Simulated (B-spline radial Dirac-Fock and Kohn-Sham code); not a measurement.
**EELS cross sections of the Po N6 (4f5/2) edge**

System: atomic polonium, [Xe] 4f14 5d10 6s2 6p4. These are calculated numbers from a radial B-spline solver; the model is the first Born approximation with generalised oscillator strengths from a Dirac-Hartree-Slater potential (longitudinal and transverse terms; continuum final states only, so no white lines or fine structure). The edge is taken at 184.0 eV (tabulated value).

Generalised oscillator strength df/dE of the whole subshell in 10⁻³ per eV, against momentum transfer:

```tsv
q (1/a₀)	10 eV above	20 eV above	80 eV above	250 eV above
0.0400	1.23	1.13	5.90	17.3
0.0527	1.23	1.13	5.90	17.3
0.0695	1.23	1.14	5.90	17.3
0.0916	1.23	1.14	5.89	17.3
0.121	1.23	1.15	5.89	17.3
0.159	1.24	1.17	5.89	17.3
0.210	1.25	1.19	5.88	17.3
0.277	1.27	1.24	5.86	17.3
0.365	1.31	1.32	5.83	17.2
0.481	1.36	1.45	5.78	17.1
0.634	1.45	1.67	5.69	17.0
0.836	1.59	2.02	5.55	16.7
1.10	1.79	2.53	5.33	16.2
1.45	2.00	3.17	5.00	15.3
1.91	2.12	3.77	4.57	13.9
2.52	1.98	3.91	4.00	11.5
3.33	1.49	3.22	3.17	8.22
4.39	0.885	1.95	2.03	4.67
5.78	0.465	0.878	0.991	2.09
7.62	0.211	0.328	0.402	0.837
10.0	0.0682	0.108	0.135	0.318
13.2	0.0289	0.0446	0.0515	0.107
17.5	0.0117	0.0179	0.0209	0.0361
23.0	0.00225	0.00408	0.00481	0.00810
30.3	0.000303	0.000607	0.000718	0.00122
40.0	3.58e-05	6.05e-05	7.40e-05	0.000126
```

As q goes to zero the values tend to the optical oscillator strength. At 250 eV above the edge the largest value on this grid is at q = 0.0400 per a₀; a free electron at rest would take up the loss of 434 eV at q = 5.65 per a₀, where the Bethe ridge forms once the loss is well above the edge energy.
